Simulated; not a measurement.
C2H14NO3Si3Ta⁻, that is Ta(NEt)(OSiH3)3 with one electron more. Total charge -1; doublet. Geometry r2SCAN-D4/def2-SVP, that of the neutral singlet; atoms count from 1.

Cartesian coordinates in Å:
```
Ta -0.622 0.085 0.723
N 0.376 0.406 -0.718
C 1.203 0.595 -1.865
C 2.057 -0.633 -2.174
H 0.573 0.837 -2.743
H 1.860 1.473 -1.711
H 2.686 -0.462 -3.062
H 2.717 -0.871 -1.325
H 1.419 -1.510 -2.365
O 0.040 -1.526 1.541
Si 1.112 -2.805 1.619
H 0.620 -3.786 2.628
H 2.461 -2.311 2.024
H 1.210 -3.473 0.288
O -2.443 -0.144 0.140
Si -3.652 -0.257 -1.004
H -4.932 0.226 -0.409
H -3.808 -1.681 -1.425
H -3.314 0.578 -2.196
O -0.449 1.589 1.913
Si 0.100 3.082 2.414
H 0.771 2.938 3.738
H -1.057 4.014 2.545
H 1.072 3.635 1.424
```

In the def2 sets Ta takes a core potential; there is no spin–orbit coupling. Single mean-field runs in def2-TZVP are fitted with def2-universal-jkfit. The highest occupied level of the charge -1 doublet lies above zero (up to 1.81 eV). By energy differences it is unbound by 0.63 eV (vertical, against the charge 0 singlet, at PBE0-D4/def2-TZVP) and held by the finite basis.

Estimate the Mulliken populations from the PBE0/def2-TZVP orbitals of the program.


| atom | charge (e) | spin (α − β) | d electrons |
| --- | --- | --- | --- |
| Ta1 | 0.87 | 0.55 | 2.61 |
| N2 | -0.43 | -0.06 | – |
| C3 | -0.01 | -0.06 | – |
| C4 | -0.30 | -0.03 | – |
| H5 | 0.06 | 0.02 | – |
| H6 | 0.06 | 0.02 | – |
| H7 | 0.07 | 0.01 | – |
| H8 | 0.09 | 0.02 | – |
| H9 | 0.09 | 0.02 | – |
| O10 | -0.49 | -0.03 | – |
| Si11 | 0.20 | 0.20 | – |
| H12 | -0.07 | -0.01 | – |
| H13 | -0.07 | 0.00 | – |
| H14 | -0.07 | 0.00 | – |
| O15 | -0.49 | -0.03 | – |
| Si16 | 0.18 | 0.22 | – |
| H17 | -0.07 | -0.01 | – |
| H18 | -0.07 | 0.00 | – |
| H19 | -0.07 | 0.00 | – |
| O20 | -0.48 | -0.03 | – |
| Si21 | 0.18 | 0.22 | – |
| H22 | -0.07 | -0.01 | – |
| H23 | -0.07 | 0.00 | – |
| H24 | -0.06 | 0.00 | – |
Mulliken values depend strongly on the basis.

Where does the spin sit?

Summed by element: Ta 0.55, N -0.06, C -0.09, H 0.05, O -0.10, Si 0.64, of 1 unpaired in all. Largest on single atoms: Ta1 0.55, Si16 0.22, Si21 0.22.

And the Mayer bond orders between heavy atoms (over 0.3)?

Ta1–N2 2.10 (1.78 Å); Ta1–O10 0.97 (1.93 Å); Ta1–O15 0.97 (1.93 Å); Ta1–O20 0.97 (1.93 Å); N2–C3 1.00 (1.43 Å); C3–C4 1.00 (1.53 Å); O10–Si11 1.13 (1.67 Å); O15–Si16 1.13 (1.67 Å); O20–Si21 1.14 (1.67 Å).
